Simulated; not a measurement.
Program: an electronic-structure code.

The input (input.yaml):

```yaml
crystal:
  periodic: [false, false, false]
  atoms:
    - { symbol: F, position_ang: [-0.27513, 2.08661, -0.49431] }
    - { symbol: C, position_ang: [0.21125, 0.76563, -0.88834] }
    - { symbol: Al, position_ang: [0.15676, -0.52183, 0.55307] }
    - { symbol: F, position_ang: [0.96066, -2.01374, 0.378] }
    - { symbol: H, position_ang: [-0.5906, 0.41959, -1.59259] }
    - { symbol: H, position_ang: [-0.46294, -0.73625, 2.04416] }
total_charge: -1
basis:
  gaussian: { orbitals: "6-31G*" }
hamiltonian:
  xc: b3lyp
  dispersion: d4
neb:
  order_check: false
  images: 5
  f_tol: 0.05
  max_iterations: 8
  final_atoms:
    - { symbol: F, position_ang: [-0.27513, 2.08661, -0.49431] }
    - { symbol: C, position_ang: [0.21125, 0.76563, -0.88834] }
    - { symbol: Al, position_ang: [0.15676, -0.52183, 0.55307] }
    - { symbol: F, position_ang: [0.96066, -2.01374, 0.378] }
    - { symbol: H, position_ang: [-0.5906, 0.41959, -1.59259] }
    - { symbol: H, position_ang: [-0.46294, -0.73625, 2.04416] }
  initial_path: idpp
```

Run as:

```bash
$ dft run input.yaml --threads 1 --pin off --max-ram 2048MiB --backend cpu --events-out ev --progress --plain --runs-dir out
```

Problem. What happens when this is run?

Solution. The input was rejected before any iteration.

```
Error: invalid value for `neb.final_atoms`: is identical to crystal.atoms — the two endpoints must differ for a path to exist
```

Timing: the B3LYP-D4/6-31G* path search behind this (6 atoms in its input) lasted 0.03 s of wall time on one thread of Arm Neoverse V1. The host was shared with other jobs. The program was a development build.
